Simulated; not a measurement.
Reactions of `[F][Ge]([F])([SiH3])[Cl]`.

Gas-phase electronic energies from the program, PBE0-D4/def2-TZVP geometries. CCSD(T)/CBS is the MP2 limit (def2-TZVPP, def2-QZVPP) plus CCSD(T) − MP2 in def2-TZVPP, frozen cores. This one scheme is used for every species. Functionals use def2-TZVPP. Open shells (•) are unrestricted, without spin–orbit coupling. For Br, Ge, Se outer-core shells are correlated without core-valence functions, which leaves a few kJ/mol of doubt a bond. Scalar relativity is left out up to krypton. Each species was taken in one conformer, which may not be the lowest.

```tsv
reaction	ωB97M-V (eV)	MP2/CBS(def2) (eV)	r2SCAN-D4 (eV)	CCSD(T)/CBS(def2) (eV)
`[F][Ge]([F])([SiH3])[Cl]` + `O[Si](F)(Cl)O[SiH3]` → `F[Si](Cl)(O[SiH3])O[SiH3]` + `[F][GeH]([F])[Cl]`	-0.83	-0.89	-0.77	-0.84
`[F][Ge]([F])([SiH3])[Cl]` → `[F][Ge]([F])[Cl]`• + `[SiH3]`•	3.34	3.54	3.12	3.51
`[F][Ge]([F])([SiH3])[Cl]` + H₂Se → `[F][Ge]([F])([Cl])[SeH]` + SiH₄	-0.33	-0.39	-0.32	-0.32
`[F][Ge]([F])([SiH3])[Cl]` + `N[SiH2]F` → `F[SiH2]N[SiH3]` + `[F][GeH]([F])[Cl]`	-0.27	-0.32	-0.21	-0.27
`[F][Ge]([F])([SiH3])[Cl]` + `C=CCC#N` → `N#[C][Ge]([F])([F])[Cl]` + `C=CC[SiH3]`	0.31	0.25	0.37	0.30
`[F][Ge]([F])([SiH3])[Cl]` + `CB(N)F` → `CB(N)[SiH3]` + `[F][Ge]([F])([F])[Cl]`	1.39	1.36	1.37	1.36
`[F][Ge]([F])([SiH3])[Cl]` + `[BH2][Zn][F]` → `[F][Zn][BH][SiH3]` + `[F][GeH]([F])[Cl]`	0.37	0.38	0.34	0.35
`[F][Ge]([F])([SiH3])[Cl]` + `CO[Si](N)(O)[SiH3]` → `N[Si](O)([SiH3])O[SiH3]` + `[CH3][Ge]([F])([F])[Cl]`	-1.94	-2.12	-1.89	-2.00
`[F][Ge]([F])([SiH3])[Cl]` + `C[CH2][AlH][Br]` → `[SiH3][CH2][AlH][Br]` + `[CH3][Ge]([F])([F])[Cl]`	-0.58	-0.67	-0.56	-0.60
`[F][Ge]([F])([SiH3])[Cl]` + CH₄ → `[CH3][Ge]([F])([SiH3])[Cl]` + H–F	0.81	0.67	0.86	0.70
```

Largest T1 diagnostic: 0.016, for `[F][Zn][BH][SiH3]`.

Wall times of runs on species here (2 to 15 atoms): PBE0-D4/def2-TZVPP single point (27 runs), 0.15 to 11 s each on 2 to 4 threads, plus one NVIDIA H100 GPU for 5 of the runs; PBE0-D4/def2-TZVP vibrational analysis (21 runs), 1.2 s to 3.9 min each on 2 to 4 threads, plus one NVIDIA H100 GPU for 2 of the runs. They ran on various AMD EPYC, Arm Neoverse and Intel Xeon processors (where recorded). Some hosts and some GPUs were shared, so the times are rough. The program was a development build.
